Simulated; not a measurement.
`[F][GeH2][CH2][GaH2]` + `CNC` → `C[N](C)[GaH2]` + `[CH3][GeH2][F]` at 400 K and 1 bar (ligand exchange at a Ga–C bond).

Program: an electronic-structure code. Geometries: PBE0-D4/def2-TZVP. ΔE: electronic, gas phase. CCSD(T)/CBS adds triple-zeta CCSD(T) − MP2 to the extrapolated MP2 energy (def2 sets, frozen cores). For Ga, Ge outer-core shells are correlated without core-valence functions, which leaves a few kJ/mol of doubt a bond. Scalar relativity is left out up to krypton. Each species was taken in one conformer, which may not be the lowest. Close contacts that the SMILES don't draw, and that count in the energies: Ga···F 2.25 Å in `[F][GeH2][CH2][GaH2]`.

| species | CCSD(T)/CBS energy (Eh) | H − E (kJ/mol) | S (J/(mol·K)) |
| --- | --- | --- | --- |
| `[F][GeH2][CH2][GaH2]` | -4141.53764 | 186.9 | 385.9 |
| `CNC` | -135.00321 | 264.6 | 293.2 |
| `C[N](C)[GaH2]` | -2059.55128 | 282.2 | 356.9 |
| `[CH3][GeH2][F]` | -2217.00316 | 167.7 | 327.3 |

H − E and S are ideal-gas, rigid-rotor, harmonic terms from PBE0-D4/def2-TZVP, for one conformer and one mirror image of each species. 1 Eh = 2625.50 kJ/mol, R = 8.31446 J/(mol·K).

By hand: ΔE, ΔH, ΔS and ΔG.

ΔE = (-2059.55128) + (-2217.00316) − (-4141.53764) − (-135.00321) = -0.01359 Eh = -35.7 kJ/mol. Δ(H − E) = 282.2 + 167.7 − 186.9 − 264.6 = -1.6, so ΔH = -37.3 kJ/mol. ΔS = 356.9 + 327.3 − 385.9 − 293.2 = 5.1 J/(mol·K). ΔG = -37.3 − 400 × (5.1)/1000 = -39.3 kJ/mol.

By hand: the equilibrium constant, and the temperature at which ΔG would vanish if ΔH and ΔS stayed fixed.

log₁₀ K = −ΔG/(RT ln 10) = 5.1. ΔH and −TΔS have one sign here, so there is no such temperature. One of them is within its doubt of zero, so this could turn.

The number of gas molecules stays the same, so ΔS is small and ΔH decides. A doubt of 5 kJ/mol in ΔE shifts log₁₀ K by 0.7 here. Other conformers and mirror images would add mixing entropy, several J/(mol·K) or more a flexible species. These are equilibria of isolated gas molecules and say nothing of rates. Largest T1 diagnostic: 0.015 (customary marks: 0.02 for closed shells, 0.045 for open ones).

Wall-clock times of runs on species here (8 to 12 atoms): PBE0-D4/def2-TZVP relaxation (4 runs), 12 to 33 s each; PBE0-D4/def2-TZVP vibrational analysis (4 runs), 66 s to 2.8 min each. They ran on 2 to 4 threads of Arm Neoverse V1 (where recorded). Some hosts were shared, so the times are rough. The program was a development build.
